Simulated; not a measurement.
Rn3.5+, 82.5 electrons, occupied as [Xe] 4f14 5d10 6p(up 1.5, down 1.5) 6s(up 1, down 0.5) (fractional occupations, a model configuration).

All-electron calculation, scalar-relativistic Kohn-Sham, LDA (Slater exchange, Perdew-Wang correlation), spin-polarised, spherical densities, point nucleus. Program: a radial shooting solver on a logarithmic mesh with Libxc functionals.

Energy parts (hartree):
part                       energy
total                 -23541.0699
kinetic                27011.0742
electron-nucleus      -58978.9080
Hartree                 8832.8695
exchange-correlation    -406.1055

Orbitals (lengths in bohr, moments of r in powers of bohr; <r^-3> diverges for s and p1/2):
\begin{tabular}{lrrrr}
orbital & occ. & eigenvalue (hartree) & <r^4> & <r^-3> \\ \hline
1s up & 1 & -3624.087 & 2.781e-07 & - \\
1s down & 1 & -3624.086 & 2.781e-07 & - \\
2s up & 1 & -661.1426 & 0.00003934 & - \\
2s down & 1 & -661.1421 & 0.00003934 & - \\
2p up & 3 & -560.8169 & 0.00003378 & 35840 \\
2p down & 3 & -560.8164 & 0.00003378 & 35840 \\
3s up & 1 & -163.2068 & 0.001401 & - \\
3s down & 1 & -163.2062 & 0.001401 & - \\
3p up & 3 & -134.8547 & 0.001601 & 8466 \\
3p down & 3 & -134.8541 & 0.001601 & 8466 \\
3d up & 5 & -107.7102 & 0.001229 & 994.8 \\
3d down & 5 & -107.7097 & 0.001229 & 994.8 \\
4s up & 1 & -39.96019 & 0.02961 & - \\
4s down & 1 & -39.95931 & 0.02961 & - \\
4p up & 3 & -30.67902 & 0.04025 & 2143 \\
4p down & 3 & -30.67805 & 0.04024 & 2143 \\
4d up & 5 & -20.49927 & 0.05238 & 225.6 \\
4d down & 5 & -20.49819 & 0.05238 & 225.6 \\
4f up & 7 & -9.39588 & 0.07181 & 48.03 \\
4f down & 7 & -9.39475 & 0.07179 & 48.03 \\
5s up & 1 & -8.82834 & 0.6164 & - \\
5s down & 1 & -8.82608 & 0.6158 & - \\
5p up & 3 & -6.10565 & 1.048 & 451.1 \\
5p down & 3 & -6.10257 & 1.046 & 451.5 \\
5d up & 5 & -3.09974 & 2.643 & 35.18 \\
5d down & 5 & -3.09373 & 2.628 & 35.29 \\
6s up & 1 & -2.11291 & 16.55 & - \\
6s down & 0.5 & -2.09904 & 16.65 & - \\
6p up & 1.5 & -1.48876 & 35.16 & 71.14 \\
6p down & 1.5 & -1.47672 & 35.65 & 70.54 \\
\end{tabular}

The highest occupied level is 6p down at -40.184 eV. Summed over all electrons, <r^2> = 45.84 bohr^2, which gives a Langevin (diamagnetic) susceptibility term of -36.3 x 10^-6 cm^3/mol.

The run behind this took 0.41 s of wall time on one thread (processor not recorded).
